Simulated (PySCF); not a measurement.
The PySCF input:
```python
from pyscf import gto, scf, dft

mol = gto.M(
    atom='''
O    -0.06945708    1.07326302   -0.18881454
O     0.00362457   -0.00592030    0.40975419
O     0.06583251   -1.06734272   -0.22093965
''',
    basis='def2-svp',
    verbose=4,
    symmetry=True,
)

mf = dft.RKS(mol)
mf.xc = 'lda,vwn'
mf.kernel()
mf.analyze()
```

What is the computed dipole moment (SVWN5/def2-SVP (PySCF))?

0.55 D

Estimate the total energy that SVWN5/def2-SVP returns for this input.

-223.6789 Eh

What number of basis functions does SVWN5/def2-SVP give?

42

Estimate the HOMO-LUMO gap that SVWN5/def2-SVP returns for this input.

1.67 eV

Give the nuclear repulsion energy at the level SVWN5/def2-SVP.

70.5795 Eh

What is the computed HOMO energy (SVWN5/def2-SVP)?

-7.41 eV
